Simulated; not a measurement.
`C[Si](C)(C)[O][Cu]` and `B[Si](C)(C)C` differ in one atom or group.

PBE0-D4/def2-TZVP geometries, multiplicity 1. Each molecule was computed in one conformer, which needn't be the lowest.

Scalar relativity is left out up to krypton.

```tsv
property	`C[Si](C)(C)[O][Cu]`
zero-point energy (PBE0-D4/def2-TZVP) / kJ/mol	300.2
LUMO energy (ωB97M-V/def2-TZVPP) / eV	-1.18
LUMO energy (PBE0/def2-TZVPP) / eV	-2.76
size of the dipole moment (B3LYP/def2-TZVPP) / D	4.18
HOMO energy (PBE/def2-TZVPP) / eV	-5.40
HOMO–LUMO gap (PBE0/def2-TZVPP) / eV	4.06
```

Task: What does the change do to each property? (Best estimate.)

Result: The calculation gave: 
```json
{"property": "zero-point energy (PBE0-D4/def2-TZVP) / kJ/mol", "`B[Si](C)(C)C`": "341.9", "shift": "41.7"}
{"property": "LUMO energy (ωB97M-V/def2-TZVPP) / eV", "`B[Si](C)(C)C`": "-0.16", "shift": "1.02"}
{"property": "LUMO energy (PBE0/def2-TZVPP) / eV", "`B[Si](C)(C)C`": "-2.07", "shift": "0.69"}
{"property": "size of the dipole moment (B3LYP/def2-TZVPP) / D", "`B[Si](C)(C)C`": "0.52", "shift": "-3.66"}
{"property": "HOMO energy (PBE/def2-TZVPP) / eV", "`B[Si](C)(C)C`": "-6.32", "shift": "-0.92"}
{"property": "HOMO–LUMO gap (PBE0/def2-TZVPP) / eV", "`B[Si](C)(C)C`": "5.47", "shift": "1.41"}
```

With PBE0 the HOMO falls by 0.73 eV and the LUMO rises by 0.69 eV, so the gap widens by about 1.42 eV. PBE moves the HOMO by -0.92 eV and ωB97M-V by -0.56 eV. The zero-point energy changes by 41.7 kJ/mol with +3 modes. Dipoles are sizes alone; their direction can turn.

B3LYP here is the variant with VWN-RPA as its local correlation; programs differ in this.

Wall times of runs on species here (15 to 16 atoms): PBE0-D4/def2-TZVPP single point (2 runs), 4.7 to 22 s each on 2 to 4 threads, plus one NVIDIA H100 GPU for one of the runs; PBE0-D4/def2-TZVP vibrational analysis (2 runs), 3 to 4.7 min each on 2 to 4 threads, plus one NVIDIA H100 GPU for one of the runs. They ran on AMD EPYC 7R13 or Arm Neoverse V1. The hosts and some GPUs were shared with other jobs. The program was a development build.
